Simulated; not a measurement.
Basis sets compared for RuCp(CO)2(PH2) (C₇H₇O₂PRu). Total charge 0; singlet. Geometry PBE-D4/def2-SVP. The program on 4 threads of AMD EPYC 7R43 on a shared host; times are rough, and most runs start from earlier orbitals.

```xyz
18

Ru   -0.222   -0.205    0.399
C     0.466    1.520   -0.922
C     0.675    0.307   -1.658
C     1.614   -0.499   -0.944
C     2.007    0.229    0.242
C     1.307    1.475    0.251
H    -0.188    2.349   -1.217
H     0.174    0.029   -2.594
H     1.984   -1.484   -1.251
H     2.732   -0.108    0.993
H     1.397    2.260    1.011
C    -1.520    0.582    1.461
O    -2.322    1.101    2.128
C    -0.182   -1.694    1.512
O    -0.128   -2.623    2.213
P    -2.027   -1.281   -0.841
H    -2.851   -1.807    0.223
H    -2.915   -0.149   -1.007
```

In the def2 sets Ru takes a core potential; there is no spin–orbit coupling.

Binding counts from free atoms (Ru quintet, C triplet, H doublet, O triplet, P quartet) in the same basis, without a counterpoise term.

| level | functions | energy (Eh) | HOMO (eV) | LUMO (eV) | binding per atom (eV) | wall time |
| --- | --- | --- | --- | --- | --- | --- |
| PBE-D4/def2-SVP | 210 | -856.7573 | -5.23 | -1.89 | 5.14 | 5.5 s |
| PBE0-D4/def2-SVP | 210 | -856.7350 | -6.26 | -0.94 | 4.94 | 8.5 s |

Question: Estimate the rows for PBE-D4/def2-TZVP, PBE0-D4/def2-TZVP.

Answer: 
```
            level  functions  energy (Eh)  HOMO (eV)  LUMO (eV)  binding per atom (eV)  wall time
 PBE-D4/def2-TZVP        398    -857.3691      -5.35      -2.01                   5.08       13 s
PBE0-D4/def2-TZVP        398    -857.3439      -6.34      -1.04                   4.89       23 s
```
